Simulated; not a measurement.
Question: All-electron atom: Sg V in [Rn] 5f14 6d(3/2: 1, 5/2: 0) 7p(1/2: 1, 3/2: 0) (not the ground configuration). Calculated with a radial shooting solver on a logarithmic mesh with Libxc functionals: Dirac Kohn-Sham, BLYP, spin-unpolarised, spherical densities, finite nucleus; Fermi nuclear charge, rms radius 5.97 fm (estimated from 0.836 A^(1/3) + 0.57 fm).

Spin-orbit splittings of the eigenvalues, e(l+1/2) - e(l-1/2), with zeta = 2 splitting/(2l+1) and mean radii in bohr:

| shell | occ. | splitting (eV) | zeta (eV) | <r> j=l-1/2 | <r> j=l+1/2 |
|---|---|---|---|---|---|
| 2p | 6 | 7972 | 5315 | 0.03522 | 0.04757 |
| 3p | 6 | 1903 | 1269 | 0.1092 | 0.1313 |
| 3d | 10 | 346.9 | 138.8 | 0.1122 | 0.1184 |
| 4p | 6 | 529.9 | 353.2 | 0.2488 | 0.2898 |
| 4d | 10 | 90.31 | 36.12 | 0.2820 | 0.2934 |
| 4f | 14 | 25.92 | 7.404 | 0.2738 | 0.2791 |
| 5p | 6 | 144.6 | 96.40 | 0.5179 | 0.6017 |
| 5d | 10 | 21.01 | 8.403 | 0.6469 | 0.6739 |
| 5f | 14 | 3.732 | 1.066 | 0.8469 | 0.8694 |
| 6p | 6 | ? | ? | 1.170 | 1.404 |
| 6d | 1 | 2.204 | 0.8816 | 1.816 | 1.902 |
| 7p | 1 | 4.823 | 3.215 | 2.723 | 3.133 |

Estimate the 6p splitting.

Answer: 26.00 eV (zeta = 17.34 eV).

Timing: the calculation behind this took 0.29 s of wall time on one thread (processor not recorded).
